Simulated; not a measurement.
Reaction (substitution at a C–O bond): `NCOC=[Se]` + `OCF` → `NCOCF` + `OC=[Se]`

Calculated with an electronic-structure code (gas phase, PBE0-D4/def2-TZVP geometries, no zero-point term in ΔE). CCSD(T)/CBS adds triple-zeta CCSD(T) − MP2 to the extrapolated MP2 energy (def2 sets, frozen cores). Functionals use def2-TZVPP. B3LYP here is the variant with VWN-RPA as its local correlation; programs differ in this. For Se outer-core shells are correlated without core-valence functions, which leaves a few kJ/mol of doubt a bond. Scalar relativity is left out up to krypton. One conformer a species, not always the lowest.

`NCOC=[Se]`:

```xyz
10

N     0.202    0.373   -1.773
C    -0.362    0.240   -0.499
O     0.613   -0.308    0.453
C     0.247   -0.498    1.692
Se   -1.324   -0.181    2.449
H     0.476   -0.507   -2.185
H     0.970    1.027   -1.806
H    -0.684    1.202   -0.097
H    -1.213   -0.442   -0.502
H     1.076   -0.907    2.268
```

`OCF`:

Cartesian coordinates in Å:
```
O 0.475 0.972 -0.004
C -0.017 -0.294 -0.182
F -1.398 -0.301 -0.139
H 0.336 1.242 0.909
H 0.317 -0.995 0.592
H 0.287 -0.625 -1.176
```

`NCOCF`:

Z-matrix (Å, degrees):
```
C
O 1 1.440
N 1 1.411 2 111.7
H 1 1.093 2 108.8 3 -121.1
H 1 1.098 2 107.9 3 121.0
C 2 1.361 1 114.2 3 -172.0
H 3 1.011 1 111.8 2 58.2
H 3 1.011 1 111.7 2 -63.9
F 6 1.386 2 111.4 1 -72.1
H 6 1.091 2 108.0 1 170.0
H 6 1.099 2 112.3 1 46.6
```

`OC=[Se]`:

```xyz
5

O    -0.537    0.100   -0.860
C     0.208   -0.125    0.213
Se    1.309   -1.480    0.373
H    -1.069    0.897   -0.738
H     0.089    0.609    1.013
```

```tsv
level	ΔE (kJ/mol)	difference from CCSD(T)/CBS
B3LYP-D4	26.0	-0.9
ωB97X-V	25.3	-1.6
ωB97M-V	25.2	-1.7
r2SCAN	25.7	-1.2
PBE0	24.9	-2.0
B3LYP	22.9	-4.0
MP2/def2-TZVPP	29.2	2.3
SCS-MP2/def2-TZVPP	26.6	-0.3
HF/def2-QZVPP	23.7	-3.2
CCSD/CBS(def2)	25.6	-1.3
CCSD(T)/CBS	26.9	0
```

Largest T1 diagnostic among the species: 0.017.

The D4 term adds +3.1 kJ/mol with B3LYP and +1.7 kJ/mol with PBE0; it sums over pairs of atoms, weighted by their polarisabilities, and B3LYP, whose exchange is more repulsive, gets the larger term.

CCSD(T)/CBS has its own doubt, a few kJ/mol and more with outer-core shells, so smaller differences from it don't rank the levels.

Wall-clock times of runs on species here (5 to 11 atoms): PBE0-D4/def2-TZVPP single point (4 runs), 0.9 to 3.2 s each on 2 to 4 threads; B97M-V/def2-TZVPP single point (2 runs), 2.7 to 6 s each on 2 threads; wB97X-V/def2-TZVPP single point (4 runs), 2.6 to 8 s each on 2 to 4 threads; MP2/def2-QZVPP single point (4 runs), 4.3 to 28 s each on 2 to 4 threads; PBE0-D4/def2-TZVP relaxation (4 runs), 6.5 to 32 s each on 2 to 4 threads; CCSD(T)/def2-TZVPP single point (4 runs), 7.5 s to 3.7 min each on 2 to 4 threads. They ran on various Arm Neoverse and Intel Xeon processors (where recorded). Some hosts were shared, and the program was a development build.
